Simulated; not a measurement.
The sulfur ion S15+, configuration 1s1.

Method: Dirac Kohn-Sham, PBE, spin-unpolarised, spherical densities, point nucleus; computed with a radial shooting solver on a logarithmic mesh with Libxc functionals.

Energy parts (hartree):
part                      energy
total                 -127.52067
kinetic                128.38372
electron-nucleus      -256.81958
Hartree                  5.00033
exchange-correlation    -4.08514

Orbitals (lengths in bohr, moments of r in powers of bohr):
| orbital | occ. | eigenvalue (hartree) | <1/r> | <r^2> | <r> | small-component weight |
|---|---|---|---|---|---|---|
| 1s1/2 | 1 | -123.5979 | 16.05 | 0.01178 | 0.09386 | 3.39e-03 |

The highest occupied level is 1s1/2 at -3363.3 eV. For comparison, the ionisation energy in NIST's Atomic Spectra Database is 3494.2 eV (theoretical). In exact Kohn-Sham theory the highest level is minus the ionisation energy, but local and semilocal functionals leave it too shallow, through self-interaction and a potential that decays too fast; potentials with the right tail come closer. The density falls to 0.001 e/bohr^3 at r = 0.44 bohr. Summed over all electrons, <r^2> = 0.01178 bohr^2, which gives a Langevin (diamagnetic) susceptibility term of -0.00933 x 10^-6 cm^3/mol.

Beside tabulated values, note that spin-unpolarised runs miss the spin-polarisation part of the exchange energy of open shells.

Time and hardware: the calculation behind this took 0.02 s (wall time) on one thread (processor not recorded).
